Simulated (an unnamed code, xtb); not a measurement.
# C4H13B2N: which of two isomers lies lower

Structure I is `BNBCC(C)C`, a singlet and structure II is `BNBC(C)(C)C`, a singlet. Both are isolated molecules in the gas phase, relaxed with B3LYP/def2-SVP, each in the lowest conformer that the search found.

Quicker runs give these differences E(II) − E(I): GFN2-xTB +7.41 kJ/mol; HF/STO-3G +9.89 kJ/mol (at GFN2-xTB geometries); r2SCAN-D4/def2-SVP +8.79 kJ/mol (at GFN2-xTB geometries).

Question: Estimate E(II) − E(I) at the level CCSD(T)/def2-SVP + ΔMP2/def2-TZVPP.

Answer: Too close to call at this level: CCSD(T)/def2-SVP + ΔMP2/def2-TZVPP gives E(II) − E(I) = +2.32 kJ/mol.

The same difference at several levels:

| level | geometry | E(II) − E(I) (kJ/mol) | departure from the last row (kJ/mol) | job, with rough time for the two |
| --- | --- | --- | --- | --- |
| GFN2-xTB | GFN2-xTB | +7.41 | +5.10 | optimisation |
| HF/STO-3G | GFN2-xTB | +9.89 | +7.57 | single point, 0.64 s |
| r2SCAN-D4/def2-SVP | GFN2-xTB | +8.79 | +6.47 | single point, 8.4 s |
| B3LYP/def2-SVP | B3LYP/def2-SVP | +11.78 | +9.46 | optimisation, 2.3 min |
| HF/def2-SVP | B3LYP/def2-SVP | +12.08 | +9.76 | part of the CCSD(T) run |
| MP2/def2-SVP | B3LYP/def2-SVP | +3.51 | +1.19 | part of the CCSD(T) run |
| CCSD(T)/def2-SVP | B3LYP/def2-SVP | +4.61 | +2.29 | single point |
| CCSD(T)/def2-SVP + ΔMP2/def2-TZVPP | B3LYP/def2-SVP | +2.32 |  | single point, 4.2 min |

As drawn, both hold the same kinds of bond in the same numbers. Structure I has 2 methyl groups, II 3.

The largest departure from CCSD(T)/def2-SVP + ΔMP2/def2-TZVPP is that of HF/def2-SVP, 9.76 kJ/mol. The last row adds to CCSD(T) the change of the MP2 difference between the two basis sets, here −2.29 kJ/mol.

With thermal terms from frequencies at re-optimised GFN2-xTB minima (ideal gas, soft modes damped towards free rotors, one conformer each, 298.15 K, 1 atm): on the last row, ΔE + ΔZPE = +1.86, ΔH = +2.19, ΔG = +2.97 kJ/mol.

The correlated steps freeze 7 core orbitals. Programs: unnamed code, xtb 6.7.1; the last row on 2 threads of Arm Neoverse V2 on a shared host.
